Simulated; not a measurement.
Z-matrix (Å, degrees):
```
C
C 1 1.3562
C 1 1.4934 2 121.93
O 3 1.2147 1 122.77 2 0.01
C 3 1.4685 4 127.85 1 180.00
C 5 1.3947 3 126.60 4 0.00
C 6 1.3907 5 118.92 3 180.00
H 7 1.0918 6 120.25 5 180.00
H 6 1.0925 7 122.03 8 0.00
C 7 1.4005 8 119.82 6 180.00
H 10 1.0928 7 119.47 8 0.00
C 10 1.3949 11 119.05 7 -180.00
H 12 1.0921 10 120.70 11 0.00
C 12 1.3926 13 121.00 10 -180.00
C 2 1.4934 1 121.93 3 180.00
O 15 1.2147 2 122.77 1 0.00
C 15 1.4685 16 127.85 2 -180.00
C 17 1.3947 15 126.60 16 0.00
C 18 1.3907 17 118.92 15 -180.00
H 19 1.0918 18 120.25 17 -180.00
H 18 1.0925 19 122.03 20 0.00
C 19 1.4005 20 119.82 18 -180.00
H 22 1.0928 19 119.47 20 0.00
C 22 1.3949 23 119.05 19 180.00
H 24 1.0921 22 120.70 23 0.00
C 24 1.3926 25 121.00 22 -180.00
S 1 1.7459 2 125.05 15 0.00
S 2 1.7459 1 125.05 3 0.00
```
Charge 0, spin multiplicity 1.

Calculation: frozen-core CCSD(T)/def2-SVP // PBE0-D3(BJ)/def2-SVP. The restricted HF reference is unstable towards unrestricted orbitals.

HF energy: -1554.51211 Ha
MP2 correlation energy: -2.65916 Ha

### Question
Estimate the CCSD correlation energy, the (T) correction, the total energy and the T1 diagnostic.

### Answer

CCSD correlation energy: -2.72749 Ha
(T) correction: -0.13154 Ha
CCSD(T) total energy: -1557.37113 Ha
T1 diagnostic: 0.016
